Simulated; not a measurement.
The sulfur ion S3+, configuration [Ne] 3s2 4p1 (not the ground configuration). Method: scalar-relativistic Kohn-Sham, PBE, spin-unpolarised, spherical densities, point nucleus; computed with a radial shooting solver on a logarithmic mesh with Libxc functionals.

Local quantities along the radius. ELF = 1/(1 + alpha^2) is the electron localisation function; alpha = (tau - tau_W)/tau_unif compares the Pauli kinetic energy density with that of the uniform gas; s = |grad rho|/(2 (3 pi^2)^(1/3) rho^(4/3)) is the reduced gradient; -r V(r) is the screened charge that the Kohn-Sham potential presents (atomic units). tau is taken from the large components.

r (bohr)    ELF    alpha       s  -r V(r)
0.006029  1.000  0.01088  0.4207    15.77
0.007788  1.000  0.01166  0.4226    15.69
0.01014   1.000  0.01286  0.4283    15.58
0.0131    1.000  0.01460  0.4381    15.45
0.01706   1.000  0.01734  0.4535    15.27
0.02221   1.000  0.02175  0.4758    15.04
0.02869   0.999  0.02899  0.5063    14.77
0.03736   0.998  0.04263  0.5503    14.40
0.04865   0.995  0.07040  0.6116    13.96
0.06284   0.983   0.1312  0.6924    13.44
0.08183   0.922   0.2910  0.7955    12.80
0.1066    0.658   0.7207  0.8784    12.06
0.1376    0.298    1.536  0.8034    11.24
0.1792    0.233    1.814  0.4862    10.28
0.2315    0.470    1.062  0.2935    9.367
0.3015    0.766   0.5523  0.3460    8.370
0.3925    0.864   0.3972  0.5126    7.372
0.5071    0.843   0.4317  0.7595    6.496
0.6603    0.567   0.8732   1.123    5.728
0.8597    0.120    2.704   1.226    5.125
1.111     0.200    2.002  0.7127    4.709
1.446     0.834   0.4464  0.9221    4.461
1.883     0.433    1.145   1.702    4.079
2.432     0.010    10.04   1.618    3.805
3.167     0.067    3.731  0.4429    3.748
4.091     0.265    1.666   1.385    3.699
5.327     0.132    2.563   3.405    3.469
6.937     0.013    8.572   9.760    3.334
8.961     0.000    63.25   37.91    3.131

On this mesh the ELF has minima near r = 0.16, 0.98, 2.4 bohr, which separate the shells, and maxima near 0.45 (0.87), 1.6 (0.85), 4.1 (0.26).

Cost: the run behind this took 0.06 s of wall time on one thread (processor not recorded).
